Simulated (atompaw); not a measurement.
# Scattering properties, PAW (atompaw) potential for V

atompaw 4.2.0.5 input, output lines left out:

```
V 23
GGA-PBESOL scalarrelativistic loggrid 1500 logderivrange -5 5 251
4 4 3 0 0 0
4 0 1.5
4 1 0
3 2 3
0 0 0
c
c
c
v
c
v
v
v
2
3.00 2.75 2.60 1.65
y
2.15
n
n
y
0.65
n
custom rrkj vanderbiltortho sinc
3 1 troulliermartins
3.00
3.00
1.50
1.60
2.05
2.05
```

The phase is arctan(r·u′/u) with u = r·R(r), unwrapped; energies in Ry, scanned from -5 to 5 Ry. A pole is an energy at which the radial function vanishes at the test radius. The pseudo phase is shifted by a multiple of π to meet the all-electron one at the reference energy, and phase errors are pseudo minus all-electron; the curves can meet again beyond the range given. Levels narrower than the energy grid can be missing from the lists of poles.

```json
{"channel": "s", "radius (bohr)": "3.01", "reference energy (Ry)": "-0.57", "poles, all-electron": "0.76", "poles, pseudo": "0.75, 2.26", "unbroken range about the reference energy with phases within 0.05 rad": "below 2.2", "phase error 1 Ry above the reference energy (rad)": "-0.001"}
{"channel": "p", "radius (bohr)": "3.01", "reference energy (Ry)": "-0.29", "poles, all-electron": "-3.50, 1.54", "poles, pseudo": "-3.50, 1.54", "unbroken range about the reference energy with phases within 0.05 rad": "below 3.5", "phase error 1 Ry above the reference energy (rad)": "+0.000"}
{"channel": "d", "radius (bohr)": "3.01", "reference energy (Ry)": "-0.64", "poles, all-electron": "-0.53, 2.88", "poles, pseudo": "-0.53, 2.90", "unbroken range about the reference energy with phases within 0.05 rad": "below 4.6", "phase error 1 Ry above the reference energy (rad)": "+0.000"}
```

Phases in the d channel:

```csv
E (Ry),all-electron,pseudo
-5.00,1.419,1.419
-4.76,1.415,1.415
-4.52,1.411,1.411
-4.28,1.407,1.407
-4.04,1.401,1.401
-3.80,1.396,1.396
-3.56,1.390,1.390
-3.32,1.383,1.383
-3.08,1.375,1.375
-2.84,1.366,1.366
-2.60,1.356,1.356
-2.36,1.344,1.344
-2.12,1.329,1.329
-1.88,1.311,1.311
-1.64,1.286,1.286
-1.40,1.252,1.252
-1.16,1.192,1.192
-0.92,1.039,1.039
-0.68,-0.667,-0.667
-0.44,-1.688,-1.688
-0.20,-1.836,-1.836
0.04,-1.940,-1.940
0.28,-2.064,-2.064
0.52,-2.265,-2.265
0.76,-2.656,-2.656
1.00,-3.356,-3.355
1.24,-3.969,-3.968
1.48,-4.279,-4.278
1.72,-4.439,-4.438
1.96,-4.535,-4.533
2.20,-4.600,-4.598
2.44,-4.647,-4.645
2.68,-4.686,-4.683
2.92,-4.718,-4.714
3.16,-4.748,-4.743
3.40,-4.777,-4.770
3.64,-4.806,-4.797
3.88,-4.839,-4.826
4.12,-4.877,-4.859
4.36,-4.927,-4.898
4.60,-4.997,-4.950
4.84,-5.110,-5.023
```

Timing: the atompaw run behind this took 2.1 s of wall time on one thread (processor not recorded).
